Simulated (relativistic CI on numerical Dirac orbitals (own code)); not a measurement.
## Radial parameters of Lv³⁹⁺

These numbers are calculated, not measured: Dirac-Coulomb-Breit CI, orbitals from a KLI potential per configuration, QED by a radiative potential, unscaled Slater integrals (own radial code, finite nucleus).

Slater integrals F^k, G^k are unscaled and averaged over j, outside the closed core [Kr] 4d10 4f14; ζ comes from projecting the Hamiltonian with its Breit term on Σ l·s of the shell.

- 5s²5p⁶5d⁹: ζ(5d) = 149990 cm⁻¹; <r>(5d) = 0.5016, <r^2>(5d) = 0.2834 (bohr units).
- 5s²5p⁶5d⁸5f: F^2(5d,5d) = 205740, F^4(5d,5d) = 142580, ζ(5d) = 150230, F^2(5d,5f) = 198200, F^4(5d,5f) = 135970, G^1(5d,5f) = 243240, G^3(5d,5f) = 157620, G^5(5d,5f) = 115880, ζ(5f) = 28341 cm⁻¹; <r>(5d) = 0.5015, <r^2>(5d) = 0.2833, <r>(5f) = 0.5248, <r^2>(5f) = 0.3125 (bohr units).
- 5s²5p⁵5d¹⁰: ζ(5p) = 1.6487e+06 cm⁻¹; <r>(5p) = 0.458, <r^2>(5p) = 0.2362 (bohr units).

Task: Give the Racah parameters of the d shell in 5s²5p⁶5d⁸5f.

Result: B = F²/49 − 5F⁴/441 = 2582 cm⁻¹ and C = 35F⁴/441 = 11316 cm⁻¹.

Averages of the first 10 configurations, taken without configuration mixing, which lowers the lowest level and can move excited configurations by several eV; other configurations of the list can lie among them:

```tsv
Configuration	Parity	States	Average energy above the lowest level (eV)
5s²5p⁶5d⁹	even	10	20.2
5s²5p⁶5d⁸5f	odd	630	270.5
5s²5p⁵5d¹⁰	odd	6	345.9
5s²5p⁶5d⁸6s	even	90	314.0
5s²5p⁶5d⁸5g	even	810	511.9
5s²5p⁵5d⁹5f	even	840	594.2
5s5p⁶5d¹⁰	even	2	677.0
5s²5p⁶5d⁷5f6s	odd	3360	565.6
5s²5p⁶5d⁸6p	odd	270	458.8
5s²5p⁵5d⁹5g	odd	1080	835.9
```

Run time: the run behind this took 2.4 s of wall time on one thread of Arm Neoverse V2. The host was shared, so the time is rough.
